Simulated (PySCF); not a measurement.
C₂H₆AlCl (SMILES [CH3][Al]([CH3])[Cl]), singlet, at a GFN2-xTB geometry (such geometries of metal compounds can be far from the true shape). Base run: PySCF with DF-CAMB3LYP/cc-pVDZ.

The PySCF input:
```python
from pyscf import gto, scf, dft

mol = gto.Mole()
mol.atom = '''
    Al    0.19336810   -0.22362314    0.20469739
    C     2.04881583   -0.63261564   -0.39867224
    H     2.55571720   -1.37044326    0.22610362
    H     2.67493413    0.26590339   -0.40733043
    H     2.05971573   -1.01409035   -1.42528396
    C    -0.68671713   -0.95115699    1.83877495
    H    -1.53792036   -1.59181966    1.58505454
    H    -1.09258753   -0.14857686    2.46389001
    H    -0.01687042   -1.54313835    2.46532995
    Cl   -0.90172744    1.04775891   -0.95349682
'''
mol.basis = 'cc-pvdz'
mol.verbose = 5
mol.build()

mf = dft.RKS(mol)
mf.xc = 'camb3lyp'
mf = mf.density_fit(auxbasis='def2-universal-jkfit')
mf.kernel()
mf.analyze()
```

Each row names what was changed in the base input (with any setting that the change needs).

```csv
change,ΔE vs base (kcal/mol),<S^2>,SCF cycles,dipole (D)
base,0.000,0.000,9,1.61
charge = 0; multiplicity = 3,129.3,2.008,13,3.11
charge = 1; multiplicity = 2; reference = restricted open-shell,230.7,0.750,12,-
charge = 1; multiplicity = 4,…,…,21,-
reference = unrestricted,0.000,0.000,10,1.61
charge = 0; multiplicity = 3; reference = restricted open-shell,…,2.000,13,…
charge = 1; multiplicity = 2,228.8,0.767,12,-
charge = -1; multiplicity = 2,25.45,0.755,12,-
charge = 2; multiplicity = 1,618.7,0.000,13,-
charge = 0; multiplicity = 5,283.5,6.006,13,3.18
```

### Question
Some entries are withheld; supply them.

### Answer

- charge = 1; multiplicity = 4, ΔE vs base (kcal/mol): 379.0
- charge = 1; multiplicity = 4, <S^2>: 3.757
- charge = 0; multiplicity = 3; reference = restricted open-shell, ΔE vs base (kcal/mol): 130.6
- charge = 0; multiplicity = 3; reference = restricted open-shell, dipole (D): 3.08

Open shells are given as the SCF converged; they aren't shown to be the lowest states, and a large step between rows can be another state.

All states are at the same geometry, so the differences are vertical. Another spin state of an ion may lie lower. Anions depend strongly on diffuse functions, and one that lies above the neutral species isn't bound at this level. A row whose <S^2> is well above S(S+1) is a mixture of spin states.
